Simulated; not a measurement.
All values below come from frozen-core SC-NEVPT2@CASSCF(2e,2o)/cc-pVTZ // PBE0-D3(BJ)/def2-TZVP.

Input:
```yaml
crystal:
  periodic: [false, false, false]
  atoms:
    - { symbol: C, position_ang: [1.658523, -0.133123, -0.155046] }
    - { symbol: N, position_ang: [0.487383, 0.068818, -0.018043] }
    - { symbol: C, position_ang: [-0.740819, 0.466071, 0.173488] }
    - { symbol: H, position_ang: [-1.405087, -0.401764, -0.000398] }
basis:
  gaussian: { orbitals: cc-pVTZ }
correlation:
  method: sc_nevpt2
  active_space: { window: { electrons: 2, orbitals: 2 } }
```

Output:

```
Functional definition: HF
616 factors; integrals over basis functions are off by at most 1.3e-3 eV
mean field evaluation 1: about -3553.9708 eV, gradient 1.9e1 eV
mean field evaluation 2: about -3553.9742 eV, gradient 1.9e1 eV
mean field evaluation 4: about -3555.1330 eV, gradient 3.9e0 eV
mean field evaluation 8: about -3555.1825 eV, gradient 8.5e-2 eV
mean field -3555.18256450 eV, -130.6505494562 hartree, gradient 3.9e-6 eV, S^2 0.000000; 0 other end points of the search recorded, 0 dependent functions left out; unrestricted orbitals would lower it
reference -3555.18256450 eV, -130.6505494562 hartree; 10, 10 occupied and 94, 94 virtual orbitals, 616 factors
state -3555.88861513 eV, -130.6764963383 hartree
state -3555.88861513 eV, -130.6764963383 hartree; corrected -3567.39386258 eV, -131.0993063835 hartree
state -3555.69014229 eV, -130.6692025960 hartree
state -3555.69014229 eV, -130.6692025960 hartree; corrected -3567.34680091 eV, -131.0975768988 hartree
state -3555.88861513 eV, -130.6764963383 hartree; corrected -3567.39386258 eV, -131.0993063835 hartree
Total energy: -3567.39386258 eV, -131.0993063835 hartree
```
